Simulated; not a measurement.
Ti(C5H4Cl)Cl3 (C₅H₄Cl₄Ti), relaxed as a singlet with RKS r2SCAN-D4/def2-SVP, starting from the GFN2-xTB geometry. Force threshold 0.03 eV/Å.

Start:

```xyz
14

Ti    0.181    0.779    0.888
C    -0.750    0.277   -1.086
Cl   -1.677    1.566   -1.727
C    -1.227   -0.688   -0.168
C    -0.111   -1.459    0.236
C     1.035   -0.969   -0.429
C     0.646    0.115   -1.251
H    -2.266   -0.865    0.080
H    -0.150   -2.343    0.860
H     2.021   -1.413   -0.399
H     1.264    0.647   -1.964
Cl    1.060    2.672    0.428
Cl    1.471    0.229    2.508
Cl   -1.499    1.451    2.025
```

| step | energy (eV) | largest force component (eV/Å) | SCF passes |
| --- | --- | --- | --- |
| 1 | -78433.2599 | 1.431 | 23 |
| 2 | -78433.6716 | 0.400 | 28 |
| 3 | -78433.6977 | 0.184 | 22 |
| 4 | -78433.7019 | 0.106 | 23 |
| 5 | -78433.7022 | 0.062 | 25 |
| 6 | -78433.7023 | 0.017 | 25 |

Force components are those of the run's own axes.

End:

```xyz
14

Ti    0.2322    0.7582    0.9604
C    -0.7809    0.2742   -1.1376
Cl   -1.7415    1.4718   -1.9009
C    -1.2530   -0.6879   -0.2046
C    -0.1303   -1.4412    0.2194
C     1.0220   -0.9463   -0.4532
C     0.6233    0.1190   -1.2972
H    -2.2806   -0.7831    0.1411
H    -0.1395   -2.2290    0.9731
H     2.0451   -1.2907   -0.3023
H     1.2619    0.7414   -1.9213
Cl    1.1590    2.6659    0.3380
Cl    1.5754   -0.0189    2.5364
Cl   -1.5930    1.3665    2.0487
```

By distances, no bond broke or formed. The bond that changes most is Ti1–C2, from 2.24 to 2.38 Å (atoms count from 1).

No frequencies were taken in this run, so the end may be a saddle point.

It took 58 s on 4 threads of Intel Xeon on a shared host.
